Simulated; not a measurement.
## Molecular dynamics of ZnH12Cl2O6

Input file:

```yaml
accuracy: low
crystal:
  lattice:
    - [6.265827, 0.0, 0.0]
    - [0.0, 6.265827, 0.0]
    - [0.0, 0.0, 6.265827]
  atoms:
    - { symbol: O, position: [0.07559965, 0.71554849, 0.43439679] }
    - { symbol: H, position: [0.18066678, 0.62633317, 0.35952454] }
    - { symbol: H, position: [0.05495898, 0.82930854, 0.3262639] }
    - { symbol: O, position: [0.38345508, 0.52496466, 0.17025473] }
    - { symbol: H, position: [0.5404465, 0.54009538, 0.15699004] }
    - { symbol: H, position: [0.33627325, 0.56513252, 0.02413518] }
    - { symbol: O, position: [0.8162165, 0.48798037, 0.04731369] }
    - { symbol: H, position: [0.82051941, 0.38265396, -0.06653573] }
    - { symbol: H, position: [0.84590583, 0.40558158, 0.17747097] }
    - { symbol: O, position: [0.14422407, 0.22570313, 0.60988122] }
    - { symbol: H, position: [0.02148484, 0.12656445, 0.63480928] }
    - { symbol: H, position: [0.22844444, 0.20797978, 0.7399082] }
    - { symbol: O, position: [0.41094344, 0.68479319, 0.75806074] }
    - { symbol: H, position: [0.28739566, 0.71726984, 0.6656288] }
    - { symbol: H, position: [0.48862454, 0.57377003, 0.67689254] }
    - { symbol: O, position: [0.85658718, 0.92579629, 0.73863109] }
    - { symbol: H, position: [0.91349982, 0.80547991, 0.65526297] }
    - { symbol: H, position: [0.70020335, 0.90159898, 0.74348015] }
    - { symbol: Zn, position: [0.34236798, 0.22925199, 0.3397075] }
    - { symbol: Cl, position: [0.6411885, 0.30436636, 0.51021193] }
    - { symbol: Cl, position: [0.1976858, 0.0345696, 0.09281769] }
basis:
  ecutwfc: 420.0
kpoints:
  mp_grid: { grid: [1, 1, 1] }
hamiltonian:
  xc: pbe
scf:
  occupations: { method: fermi_dirac, width: 0.05 }
  lower_state_search: "off"
md:
  timestep: 0.5
  n_steps: 300
  ensemble: nvt_langevin
  temperature: 1500.0
  initial_velocities: maxwell_boltzmann
  seed: 437164
  friction: 0.02
```

Command:

```bash
$ dft run input.yaml --threads 1 --pin off --max-ram 3072MiB --backend cpu --events-out ev --progress --plain --runs-dir out
```

It starts from a partly relaxed structure (largest force component 0.73 eV/Å).

Output, in part (step lines):

```
md step     0: t =     0.00 fs  T =  1428.6 K  F+E_penalty+E_count = -9078.28237403 eV  E_kin = 3.877800 eV  (9 SCF iters)
md step     1: t =     0.50 fs  T =  1364.6 K  F+E_penalty+E_count = -9078.23610425 eV  E_kin = 3.704212 eV  (8 SCF iters)
md step     2: t =     1.00 fs  T =  1320.6 K  F+E_penalty+E_count = -9078.06753314 eV  E_kin = 3.584731 eV  (8 SCF iters)
md step     3: t =     1.50 fs  T =  1236.2 K  F+E_penalty+E_count = -9077.83598322 eV  E_kin = 3.355639 eV  (8 SCF iters)
md step     4: t =     2.00 fs  T =  1151.6 K  F+E_penalty+E_count = -9077.63131949 eV  E_kin = 3.125935 eV  (8 SCF iters)
md step     5: t =     2.50 fs  T =  1066.6 K  F+E_penalty+E_count = -9077.52857741 eV  E_kin = 2.895336 eV  (7 SCF iters)
md step     6: t =     3.00 fs  T =  1070.9 K  F+E_penalty+E_count = -9077.51382193 eV  E_kin = 2.906822 eV  (7 SCF iters)
md step     7: t =     3.50 fs  T =  1138.4 K  F+E_penalty+E_count = -9077.52468227 eV  E_kin = 3.090059 eV  (7 SCF iters)
[... lines left out ...]
md step   300: t =   150.00 fs  T =  1883.9 K  F+E_penalty+E_count = -9075.10151891 eV  E_kin = 5.113667 eV  (9 SCF iters)
```

The steps, from the saved trajectory:

```csv
time (fs),T (K),potential energy less start (eV)
0.0,1429,0.000
5.0,1004,1.032
10.0,1261,1.046
15.0,909,2.134
20.0,882,2.533
25.0,935,2.677
30.0,1097,2.545
35.0,1383,2.453
40.0,1362,2.702
45.0,1440,2.571
50.0,1520,2.617
55.0,1699,2.180
60.0,1835,2.330
65.0,1932,2.371
70.0,1967,3.060
75.0,1879,3.466
80.0,1664,3.399
85.0,1528,3.150
90.0,1529,2.557
95.0,1419,2.667
100.0,1508,2.885
105.0,1245,3.442
110.0,1327,3.348
115.0,1075,3.077
120.0,1276,2.929
125.0,1380,3.259
130.0,1444,3.049
135.0,1219,3.265
140.0,1507,3.227
145.0,1559,3.392
150.0,1884,3.181
```

The run went to its last step. A run of 0.15 ps of so small a system gives no equilibrium averages. Limits of this set-up: coarse k mesh, low accuracy level.

Mean squared displacements from the first frame to the last, about the centre of mass: O 1.12 Å², H 2.45 Å², Zn 0.05 Å², Cl 0.54 Å².

Last frame:

```xyz
21
Lattice="6.2658 0.0000 0.0000 0.0000 6.2658 0.0000 0.0000 0.0000 6.2658" Properties=species:S:1:pos:R:3
O 0.268 5.333 2.683
H -0.694 5.051 2.805
H 1.038 4.717 2.994
O 2.145 3.659 1.577
H 2.789 4.017 0.735
H 1.368 4.253 1.766
O 4.756 2.680 -0.628
H 4.411 3.457 -1.022
H 5.616 2.954 -0.351
O 0.590 1.733 3.854
H 0.046 0.988 3.359
H 0.185 1.442 4.756
O 1.348 4.045 4.588
H 0.617 3.404 4.454
H 2.145 3.668 4.505
O 3.863 5.528 6.213
H 4.324 5.708 7.093
H 3.553 6.367 5.838
Zn 1.921 1.500 2.025
Cl 3.736 1.212 3.016
Cl 0.992 0.885 0.329
```

The run took 7.4 min on 1 thread of Arm Neoverse V1, on a shared host, peak memory 0.36 GiB.
